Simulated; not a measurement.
Consider the formal exchange of groups at the Se–B bond: `C[Se][BH][AlH2]` + `O[SiH3]` → `C[Se][SiH2]O` + `[BH2][AlH2]`.

Computed with an electronic-structure code on PBE0-D4/def2-TZVP structures; ΔE is electronic, products minus reactants. CCSD(T)/CBS adds triple-zeta CCSD(T) − MP2 to the extrapolated MP2 energy (def2 sets, frozen cores). This one scheme is used for every species. Functionals use def2-TZVPP. B3LYP here is the variant with VWN-RPA as its local correlation; programs differ in this. For Se outer-core shells are correlated without core-valence functions, which leaves a few kJ/mol of doubt a bond. Scalar relativity is left out up to krypton. Each species was taken in one conformer, which may not be the lowest.

```tsv
level	ΔE (kJ/mol)
B3LYP-D4	47.5
CCSD/def2-TZVPP	48.6
```

Q: What does CCSD(T)/CBS give? (Estimate.)

A: Computed: +49.3 kJ/mol. The listed levels differ from it by -1.8, -0.7 kJ/mol.

Largest T1 diagnostic among the species: 0.014.

In def2-TZVPP, CCSD(T) changes the Hartree–Fock value by +23.1 kJ/mol (the triples alone add +5.0 kJ/mol) and MP2 changes it by +23.1 kJ/mol. From PBE to PBE0 (25 % exact exchange), in def2-TZVPP and without D4, ΔE moves by −5.7 kJ/mol.

CCSD(T)/CBS has its own doubt, a few kJ/mol and more with outer-core shells, so smaller differences from it don't rank the levels.

Wall times of runs on species here (6 to 10 atoms): PBE0-D4/def2-TZVPP single point (4 runs), 0.65 to 2.5 s each; PBE0-D4/def2-TZVP relaxation (4 runs), 3.6 to 55 s each. They ran on 2 to 4 threads of various Arm Neoverse and Intel Xeon processors (where recorded). Some hosts were shared, so the times are rough. The program was a development build.
